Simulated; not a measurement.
CH₆O₃Si (`CO[SiH](O)O`). Total charge 0; spin multiplicity 1.

```xyz
11

C     0.006    1.708   -0.389
O     0.601    0.535    0.118
Si   -0.026   -0.963   -0.078
O    -1.455   -1.197    0.673
O     1.078   -1.987    0.555
H    -0.264    1.600   -1.446
H    -0.896    1.969    0.175
H     0.723    2.525   -0.298
H    -0.311   -1.198   -1.508
H    -1.441   -1.314    1.624
H     1.985   -1.677    0.574
```

**Question.** What are the harmonic wavenumbers in cm⁻¹ at PBE0-D4/def2-TZVP (finite differences of forces, unscaled)? (Estimate.)

**Answer.** The program gave: 68, 82, 161, 201, 238, 328, 361, 393, 743, 800, 812, 839, 903, 932, 988, 1151, 1184, 1219, 1483, 1496, 1500, 2262, 3021, 3086, 3123, 3917, 3928.

**Question.** Is this a minimum?

**Answer.** Yes, all 27 modes are real.

**Question.** Give the ideal-gas thermochemistry at 298.15 K and 1 bar (rigid rotor, harmonic oscillator; point group C1, symmetry number 1).

**Answer.** Zero-point energy 210.7 kJ/mol; H(298) − E = 233.3 kJ/mol; entropy 356.5 J/(mol·K), of which translation 165.5, rotation 110.3, vibration 80.7; G(298) − E = 127.0 kJ/mol. Modes under 100 cm⁻¹ are hindered rotations or soft bends, so the harmonic entropy is rough.

**Question.** And at 400, 500, 600, 800 and 1000 K?

**Answer.** 
| T (K) | H − E (kJ/mol) | S (J/mol/K) | G − E (kJ/mol) |
| --- | --- | --- | --- |
| 400 | 245.8 | 392.6 | 88.8 |
| 500 | 260.0 | 424.2 | 47.9 |
| 600 | 275.7 | 452.9 | 4.0 |
| 800 | 310.7 | 503.0 | -91.7 |
| 1000 | 349.0 | 545.7 | -196.7 |

**Question.** Rotational constants (cm⁻¹)?

**Answer.** 0.2168, 0.1013, 0.07612.

Wall times of runs on this molecule (11 atoms): PBE0-D4/def2-TZVP relaxation, 44 s; PBE0-D4/def2-TZVP vibrational analysis, 2.6 min. They ran on 4 threads (processor not recorded). The program was a development build.
